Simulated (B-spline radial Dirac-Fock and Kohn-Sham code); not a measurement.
## At⁶⁴⁺: scattering cross sections and density moments

System: At⁶⁴⁺, configuration 1s2 2s2 2p6 3s2 3p6 3d3.

The computed values come from a B-spline atomic structure program: Dirac-Fock densities.

| Item | Value |
| --- | --- |
| Sum of ⟨r⟩ | 2.183 bohr |
| Sum of ⟨r²⟩ | 0.3327 bohr² |
| Sum of ⟨1/r⟩ | 506.64 per bohr |
| Langevin diamagnetic susceptibility | -0.263 × 10⁻⁶ cm³/mol |
| Lamb shielding (α²/3)Σ⟨1/r⟩ | 8993 ppm |

Coherent scattering is the Thomson cross section weighted by f₀², without anomalous dispersion; incoherent scattering is Klein-Nishina weighted by S. The Lamb formula is the non-relativistic shielding expression. Electron correlation is left out. A dash stands where the photon energy is too low for the impulse approximation behind that column.

```tsv
hν (keV)	coherent (b)	incoherent (b)	incoherent per electron (b)
1	293.2	–	–
5	287.9	–	–
10	272.5	–	–
17.4793	237.0	–	–
30	171.0	–	–
50	100.5	4.485	0.214
100	41.02	6.290	0.300
1000	0.7345	4.286	0.204
```

Incoherent scattering overtakes coherent scattering between 100 and 1000 keV.
